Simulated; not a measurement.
The gradient vanishes at this geometry of PtO2.

```xyz
3

Pt     0.0000     0.0000     0.0000
O      1.6894    -0.0110    -0.0301
O     -1.6895     0.0110     0.0301
```
Charge 0, spin multiplicity 1.

Problem. A frequency calculation with r2SCANh/def2-TZVP with def2 ECPs, unrestricted as run follows. What does it show?

Solution. Minimum. Vibrational wavenumbers (cm⁻¹): 116, 116, 1025, 1057. No other multiplicity that converged ends lower. At this point <S²> = 0.00. Spin–orbit coupling is left out, which matters for heavy atoms.
